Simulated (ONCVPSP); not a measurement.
**nobelium (No): ONCV pseudisation with PBE, scalar-relativistic reference atom.**

Input for ONCVPSP 4.0.1:

```
# ATOM AND REFERENCE CONFIGURATION
# atsym  z   nc   nv     iexc    psfile
  No 102.00   13    5        4      upf
#
#   n    l    f
    1    0    2.00
    2    0    2.00
    2    1    6.00
    3    0    2.00
    3    1    6.00
    3    2   10.00
    4    0    2.00
    4    1    6.00
    4    2   10.00
    4    3   14.00
    5    0    2.00
    5    1    6.00
    5    2   10.00
    5    3   14.00
    6    0    2.00
    6    1    6.00
    7    0    1.50
    7    1    0.50
#
# PSEUDOPOTENTIAL AND OPTIMIZATION
# lmax
    3
#
#   l,   rc,      ep,       ncon, nbas, qcut
    0    1.95    0.00    4    8    7.80
    1    2.05    0.00    4    7    7.10
    2    2.05    0.14    3    8    4.80
    3    0.85    0.00    4    7   14.50
#
# LOCAL POTENTIAL
# lloc, lpopt,  rc(5),   dvloc0
    4    5    0.55    0.00
#
# VANDERBILT-KLEINMAN-BYLANDER PROJECTORs
# l, nproj, debl
    0    2    0.40
    1    2    3.20
    2    3    0.40
    3    2    0.80
#
# MODEL CORE CHARGE
# icmod, fcfact, rcfact
    3    4.25    1.65
#
# LOG DERIVATIVE ANALYSIS
# epsh1, epsh2, depsh
   -4.00    5.00    0.02
#
# OUTPUT GRID
# rlmax, drl
    6.00    0.01
#
# TEST CONFIGURATIONS
# ncnf
    4
# nvcnf
#   n    l    f
    5
    5    3   14.00
    6    0    2.00
    6    1    6.00
    7    0    2.00
    7    1    0.00
#
    5
    5    3   14.00
    6    0    2.00
    6    1    6.00
    7    0    1.00
    7    1    0.00
#
    5
    5    3   14.00
    6    0    2.00
    6    1    6.00
    7    0    0.00
    7    1    0.00
#
    5
    5    3   14.00
    6    0    2.00
    6    1    6.00
    7    0    0.00
    7    1    2.00
#
```

Command:

```bash
oncvpsp.x < No.dat > No.out
```

Resulting log (shortened: citation, most of the input echo, consistency checks and plot data are left out):

```
ONCVPSP  (Optimized Norm-Conservinng Vanderbilt PSeudopotential)
scalar-relativistic version 4.0.1

#   n    l    f        energy (Ha)
    1    0    2.00    -5.5299030E+03
    2    0    2.00    -1.0773396E+03
    2    1    6.00    -8.5457889E+02
    3    0    2.00    -2.8050345E+02
    3    1    6.00    -2.2017738E+02
    3    2   10.00    -1.7668486E+02
    4    0    2.00    -7.5487116E+01
    4    1    6.00    -5.5910124E+01
    4    2   10.00    -3.9332452E+01
    4    3   14.00    -2.2784200E+01
    5    0    2.00    -1.7452548E+01
    5    1    6.00    -1.1150082E+01
    5    2   10.00    -5.4235367E+00
    5    3   14.00    -2.5219574E-01
    6    0    2.00    -2.3926945E+00
    6    1    6.00    -9.8106329E-01
    7    0    1.50    -1.7635441E-01
    7    1    0.50    -4.6026286E-02

Reference configufation results
  iterations    42
  all-electron total energy (Ha)   -3.65924264D+04

Begin loop to  construct optimized pseudo wave functions
and semi-local pseudopoentials for all angular momenta

Calculating optimized projector #   1

 for l=   0

    Fraction of norm inside rc  0.957929
    Optimizing pswf for qcut=   7.79 a_B^-1,  ecut=  30.35 Ha
    Residual kinetic energy error=  3.94D-08 Ha

    Energy error per electron        Cutoff
         Ha          eV             Ha
         0.01000     0.27211       14.19
         0.00100     0.02721       18.47
         0.00010     0.00272       21.75
         0.00001     0.00027       24.59

Calculating optimized projector #   2

 for l=   0

    Fraction of norm inside rc  0.057278
    Optimizing pswf for qcut=   7.79 a_B^-1,  ecut=  30.35 Ha
    Residual kinetic energy error=  2.31D-08 Ha

    Energy error per electron        Cutoff
         Ha          eV             Ha
         0.01000     0.27211       10.91
         0.00100     0.02721       16.27
         0.00010     0.00272       20.53
         0.00001     0.00027       23.92

Calculating optimized projector #   1

 for l=   1

    Fraction of norm inside rc  0.831518
    Optimizing pswf for qcut=   7.10 a_B^-1,  ecut=  25.21 Ha
    Residual kinetic energy error=  3.03D-07 Ha

    Energy error per electron        Cutoff
         Ha          eV             Ha
         0.01000     0.27211       10.35
         0.00100     0.02721       15.61
         0.00010     0.00272       19.09
         0.00001     0.00027       21.66

Calculating optimized projector #   2

 for l=   1

    Fraction of norm inside rc  0.018727
    Optimizing pswf for qcut=   7.10 a_B^-1,  ecut=  25.21 Ha
    Residual kinetic energy error=  4.39D-08 Ha

    Energy error per electron        Cutoff
         Ha          eV             Ha
         0.01000     0.27211        3.12
         0.00100     0.02721        8.66
         0.00010     0.00272       15.48
         0.00001     0.00027       19.31

WARNING wellstate: moderately localized bound state found for n= 6 l=  2
WARNING scattering state with energy  0.05000000
WARNING will be used for the first projector

   Wellstate for l =  2  n =  6
     eigenvalue =   0.0500
     asymptotic potential =   0.5500
     half-point radius =  4.1416

   Wellstate for l =  2  n =  7
     eigenvalue =   0.4500
     asymptotic potential =   0.9500
     half-point radius =  6.0960

   Wellstate for l =  2  n =  8
     eigenvalue =   0.8500
     asymptotic potential =   1.3500
     half-point radius =  6.9850

Calculating optimized projector #   1

 for l=   2

    Fraction of norm inside rc  0.353288
    Optimizing pswf for qcut=   4.79 a_B^-1,  ecut=  11.49 Ha
    Residual kinetic energy error=  1.03D-05 Ha

    Energy error per electron        Cutoff
         Ha          eV             Ha
         0.01000     0.27211        5.13
         0.00100     0.02721        6.99
         0.00010     0.00272        8.71
         0.00001     0.00027       12.33

Calculating optimized projector #   2

 for l=   2

    Fraction of norm inside rc  0.171882
    Optimizing pswf for qcut=   4.79 a_B^-1,  ecut=  11.49 Ha
    Residual kinetic energy error=  7.43D-06 Ha

    Energy error per electron        Cutoff
         Ha          eV             Ha
         0.01000     0.27211        4.96
         0.00100     0.02721        6.82
         0.00010     0.00272        8.53
         0.00001     0.00027       10.08

Calculating optimized projector #   3

 for l=   2

    Fraction of norm inside rc  0.108964
    Optimizing pswf for qcut=   4.79 a_B^-1,  ecut=  11.49 Ha
    Residual kinetic energy error=  9.61D-06 Ha

    Energy error per electron        Cutoff
         Ha          eV             Ha
         0.01000     0.27211        5.02
         0.00100     0.02721        6.88
         0.00010     0.00272        8.61
         0.00001     0.00027       11.02

   Wellstate for l =  3  n =  6
     eigenvalue =   0.5478
     asymptotic potential =   1.0478
     half-point radius =  5.7811

Calculating optimized projector #   1

 for l=   3

    Fraction of norm inside rc  0.395461
    Optimizing pswf for qcut=  14.50 a_B^-1,  ecut= 105.15 Ha
    Residual kinetic energy error=  9.76D-04 Ha

    Energy error per electron        Cutoff
         Ha          eV             Ha
         0.01000     0.27211       85.56
         0.00100     0.02721      104.92
         0.00010     0.00272      250.52
         0.00001     0.00027      295.68

Calculating optimized projector #   2

 for l=   3

    Fraction of norm inside rc  0.015774
    Optimizing pswf for qcut=  14.50 a_B^-1,  ecut= 105.15 Ha
    Residual kinetic energy error=  5.06D-05 Ha

    Energy error per electron        Cutoff
         Ha          eV             Ha
         0.01000     0.27211       54.80
         0.00100     0.02721       79.44
         0.00010     0.00272       99.71
         0.00001     0.00027      125.02

Construct Vanderbilt / Kleinmman-Bylander projectors

B matrix Hermiticity error, ll=   0
   1   2    2.7587E-04

  Orthonormal projector coefficients  2.9891E+01  9.8164E+00

B matrix Hermiticity error, ll=   1
   1   2    4.9249E-05

  Orthonormal projector coefficients  2.1891E+01  1.1347E+00

B matrix Hermiticity error, ll=   2
   1   2    2.7237E-05
   1   3   -4.8220E-05
   2   3    1.8763E-05

  Orthonormal projector coefficients  1.8143E+01  7.8186E+00  4.9446E-01

B matrix Hermiticity error, ll=   3
   1   2    9.8761E-05

  Orthonormal projector coefficients  2.6966E+01  1.3756E+01

Model core correction analysis
  based on d2Exc/dn_idn_j

d2excae - all-electron derivatives

   -1.543582D-02   -1.417206D-02   -1.004226D-02   -1.676717D-03
   -3.939959D-04
   -1.417196D-02   -2.134216D-02   -1.638719D-02   -1.204738D-03
   -4.418049D-04
   -1.004212D-02   -1.638713D-02   -1.957314D-02   -3.793114D-03
   -5.820972D-04
   -1.676405D-03   -1.204435D-03   -3.791822D-03   -2.732665D-02
   -1.692036D-02
   -3.936785D-04   -4.417874D-04   -5.814647D-04   -1.690598D-02
   -2.954833D-02

d2excps - pseudofunction derivatives with no core correction

   -2.570627D-02   -2.040555D-02   -1.278973D-02   -2.116824D-03
   -5.048931D-04
   -2.040553D-02   -2.242159D-02   -1.714955D-02   -1.310724D-03
   -4.706821D-04
   -1.278963D-02   -1.714951D-02   -1.959406D-02   -3.882391D-03
   -5.863435D-04
   -2.116522D-03   -1.310425D-03   -3.881097D-03   -2.734677D-02
   -1.692350D-02
   -5.045778D-04   -4.706666D-04   -5.857118D-04   -1.690912D-02
   -2.954751D-02

rms 2nd derivative error    2.836010E-03

rmatch, rhocmatch    0.8470   27.0008

Teter function model core charge with specified parameters

d2excps - pseudofunction derivatives with core correction

   -1.477750D-02   -1.279231D-02   -9.259040D-03   -1.666518D-03
   -3.709642D-04
   -1.279229D-02   -1.498083D-02   -1.280353D-02   -1.005001D-03
   -3.165967D-04
   -9.258967D-03   -1.280346D-02   -1.633676D-02   -3.737100D-03
   -4.907602D-04
   -1.666207D-03   -1.004699D-03   -3.735801D-03   -2.727374D-02
   -1.691420D-02
   -3.706460D-04   -3.165742D-04   -4.901261D-04   -1.689982D-02
   -2.954220D-02

rms 2nd derivative error    1.813633E-03

Pseudoatom total energy -206.527277

Diagnostic tests using Vanderbilt-Kleinman-Bylander pseudopotentials
  1 or more projectors used as specified by nproj input data

   l    rcore       rmatch      e in        delta e   norm test  slope test

   0   1.9571146   2.0165369  -2.3926945   0.0000044   1.0002355   1.0002257
   0   1.9571146   2.0165369  -0.1763544   0.0000024   1.0000343   1.0000265

   1   2.0530528   2.1153879  -0.9810633  -0.0000029   1.0001182   1.0001245
   1   2.0530528   2.1153879  -0.0460263   0.0000007   1.0000289   1.0000318

   2   2.0530528   2.1153879   0.0500000   0.0000468   1.0001051   1.0001051
   2   2.0530528   2.1153879   0.4500000   0.0000478   1.0001575   1.0001575
   2   2.0530528   2.1153879   0.8500000   0.0000332   1.0002123   1.0002123

   3   0.8521125   0.8779845  -0.2521957   0.0003919   1.0003869   1.0003819
   3   0.8521125   0.8779845   0.5478043   0.0003865   1.0007777   1.0007777

 Testing for bound ghosts
   n   l    E NL Schr. Eq   E Basis Diag.   E Cutoff

       0                      -60.701559     69.14  WARNING - GHOST(-)
       0                      -10.793497     69.14  WARNING - GHOST(-)
   1   0       -2.392690       -2.392665     69.14
   2   0       -0.176352       -0.137124     69.14

       1                      -39.552973     52.97  WARNING - GHOST(-)
   2   1       -0.981066       -0.981048     52.97
   3   1       -0.046026        0.076820     52.97

       2                      -16.346097    104.83  WARNING - GHOST(-)
   3   2       -0.033720       -0.001772    104.83

   4   3       -0.251804       -0.209849    406.35

 Testing for highly-localized positive-energy ghosts
       l    <radius>/rc     E Basis Diag.   E Cutoff

       1        0.622818        1.937105     52.97  WARNING - GHOST(+)

Test configuration 0

   n   l     f        eae           eps        diff
   1   0  2.0000-5529.90302055
   2   0  2.0000-1077.33962028
   2   1  6.0000 -854.57888978
   3   0  2.0000 -280.50344601
   3   1  6.0000 -220.17738029
   3   2 10.0000 -176.68485743
   4   0  2.0000  -75.48711649
   4   1  6.0000  -55.91012439
   4   2 10.0000  -39.33245239
   4   3 14.0000  -22.78420029
   5   0  2.0000  -17.45254817
   5   1  6.0000  -11.15008236
   5   2 10.0000   -5.42353666
   5   3 14.0000   -0.25219574   -0.25180383    3.92D-04
   6   0  2.0000   -2.39269450   -2.39269011    4.40D-06
   6   1  6.0000   -0.98106329   -0.98106624   -2.95D-06
   7   0  1.5000   -0.17635441   -0.17635202    2.39D-06
   7   1  0.5000   -0.04602629   -0.04602561    6.74D-07

    Total energies and differences
      AE_ref= -3.65924264D+04  AE_tst= -3.65924264D+04  dif=  0.00D+00
      PS_ref= -2.06527277D+02  PS_tst= -2.06527277D+02  dif= -1.71D-13
      PSP excitation error=  1.71D-13

Test configuration 1

   n   l     f        eae           eps        diff
   1   0  2.0000-5529.86323149
   2   0  2.0000-1077.30011503
   2   1  6.0000 -854.53939301
   3   0  2.0000 -280.46416750
   3   1  6.0000 -220.13810519
   3   2 10.0000 -176.64557692
   4   0  2.0000  -75.44778052
   4   1  6.0000  -55.87078147
   4   2 10.0000  -39.29311161
   4   3 14.0000  -22.74488631
   5   0  2.0000  -17.41314830
   5   1  6.0000  -11.11061221
   5   2 10.0000   -5.38395006
   5   3 14.0000   -0.21236513   -0.21197146    3.94D-04
   6   0  2.0000   -2.35220913   -2.35230526   -9.61D-05
   6   1  6.0000   -0.94089508   -0.94098141   -8.63D-05
   7   0  2.0000   -0.15169702   -0.15168873    8.29D-06

    Total energies and differences
      AE_ref= -3.65924264D+04  AE_tst= -3.65924894D+04  dif= -6.31D-02
      PS_ref= -2.06527277D+02  PS_tst= -2.06590404D+02  dif= -6.31D-02
      PSP excitation error=  4.99D-05

Test configuration 2

   n   l     f        eae           eps        diff
   1   0  2.0000-5530.12175616
   2   0  2.0000-1077.55776377
   2   1  6.0000 -854.79703823
   3   0  2.0000 -280.72106805
   3   1  6.0000 -220.39499648
   3   2 10.0000 -176.90248328
   4   0  2.0000  -75.70478705
   4   1  6.0000  -56.12780583
   4   2 10.0000  -39.55012795
   4   3 14.0000  -23.00182393
   5   0  2.0000  -17.67026527
   5   1  6.0000  -11.36792549
   5   2 10.0000   -5.64158403
   5   3 14.0000   -0.47051223   -0.47012738    3.85D-04
   6   0  2.0000   -2.61187850   -2.61181525    6.32D-05
   6   1  6.0000   -1.19970850   -1.19969246    1.60D-05
   7   0  1.0000   -0.35988176   -0.35989247   -1.07D-05

    Total energies and differences
      AE_ref= -3.65924264D+04  AE_tst= -3.65922364D+04  dif=  1.90D-01
      PS_ref= -2.06527277D+02  PS_tst= -2.06337202D+02  dif=  1.90D-01
      PSP excitation error= -1.40D-04

Test configuration 3

   n   l     f        eae           eps        diff
   1   0  2.0000-5530.42172799
   2   0  2.0000-1077.85625283
   2   1  6.0000 -855.09551677
   3   0  2.0000 -281.01832212
   3   1  6.0000 -220.69223384
   3   2 10.0000 -177.19974518
   4   0  2.0000  -76.00220232
   4   1  6.0000  -56.42524550
   4   2 10.0000  -39.84755213
   4   3 14.0000  -23.29912068
   5   0  2.0000  -17.96781365
   5   1  6.0000  -11.66576338
   5   2 10.0000   -5.93987723
   5   3 14.0000   -0.76909210   -0.76881487    2.77D-04
   6   0  2.0000   -2.91265190   -2.91241271    2.39D-04
   6   1  6.0000   -1.49770612   -1.49758520    1.21D-04

    Total energies and differences
      AE_ref= -3.65924264D+04  AE_tst= -3.65917609D+04  dif=  6.65D-01
      PS_ref= -2.06527277D+02  PS_tst= -2.05861264D+02  dif=  6.66D-01
      PSP excitation error= -5.38D-04

Test configuration 4

   n   l     f        eae           eps        diff
   1   0  2.0000-5530.00687379
   2   0  2.0000-1077.44252785
   2   1  6.0000 -854.68175891
   3   0  2.0000 -280.60562904
   3   1  6.0000 -220.27955128
   3   2 10.0000 -176.78704628
   4   0  2.0000  -75.58951467
   4   1  6.0000  -56.01254566
   4   2 10.0000  -39.43486657
   4   3 14.0000  -22.88652552
   5   0  2.0000  -17.55517882
   5   1  6.0000  -11.25294025
   5   2 10.0000   -5.52676279
   5   3 14.0000   -0.35604044   -0.35575743    2.83D-04
   6   0  2.0000   -2.49870055   -2.49841379    2.87D-04
   6   1  6.0000   -1.08534714   -1.08511642    2.31D-04
   7   1  2.0000   -0.08452611   -0.08452125    4.86D-06

    Total energies and differences
      AE_ref= -3.65924264D+04  AE_tst= -3.65922158D+04  dif=  2.11D-01
      PS_ref= -2.06527277D+02  PS_tst= -2.06316489D+02  dif=  2.11D-01
      PSP excitation error= -2.34D-04
```

Note: ghosts flagged at negative energy: s at -1651.8 eV, s at -293.7 eV, p at -1076.3 eV, d at -444.8 eV; GHOST(+) flagged for p at 52.7 eV. A true bound ghost makes a file unfit for plane-wave use.

The run took about 8.7 s on one core of a shared server CPU.
